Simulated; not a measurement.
In₂As₃. The state is a doublet with charge 0. Geometry r2SCAN-D4/def2-SVP, basis def2-TZVP.

| atom | x (Å) | y (Å) | z (Å) |
| --- | --- | --- | --- |
| In1 | 1.382 | 0.394 | 1.630 |
| In2 | 0.267 | -1.936 | 0.289 |
| As3 | -1.193 | -0.392 | -1.409 |
| As4 | 0.741 | 0.978 | -1.078 |
| As5 | -1.196 | 0.955 | 0.569 |

```json
{"run": "A", "HOMO (eV)": "-4.95", "LUMO (eV)": "-4.03"}
{"run": "B", "HOMO (eV)": "-5.46", "LUMO (eV)": "-3.50"}
{"run": "C", "HOMO (eV)": "-6.83", "LUMO (eV)": "-0.71"}
{"run": "D", "HOMO (eV)": "-5.65", "LUMO (eV)": "-3.44"}
{"run": "E", "HOMO (eV)": "-4.62", "LUMO (eV)": "-4.09"}
```

In the def2 sets In takes a core potential; there is no spin–orbit coupling. Another isomer (doublet) lies 0.35 eV lower at PBE0-D4/def2-TZVP; other spin states weren't run for this one.

HOMO and LUMO are taken over both spins.

Task: The runs used HF, PBE, PBE0, r2SCAN, r2SCAN0. Estimate which is which.

Result: A r2SCAN (0 % exact exchange); B PBE0 (25 % exact exchange); C HF (100 % exact exchange); D r2SCAN0 (25 % exact exchange); E PBE (0 % exact exchange). Exact exchange lowers occupied and raises empty levels; among semilocal functionals meta-GGAs tend to open the gap a little, and such runs are hard to tell apart. The gap grows from 0.53 eV (PBE) to 6.13 eV (HF). At HF/def2-TZVP the charge 0 doublet is spin-contaminated (final ⟨S²⟩ up to 0.89, 0.75 for a pure state).

Time and hardware: 5 timed runs behind this (inputs of 5 atoms) took 8.5 to 27 s of wall time each (median 20 s), on 4 threads of Arm Neoverse V2. Among them: r2SCAN-D4/def2-TZVP single point, 18 s; PBE0-D4/def2-TZVP single point, 23 s. Launch command: `dft run in.yaml --threads 4 --pin off --events-out ev --progress --plain --max-ram 8704MiB`. This isn't a like-for-like benchmark. The hosts were shared with other jobs. The program was a development build.
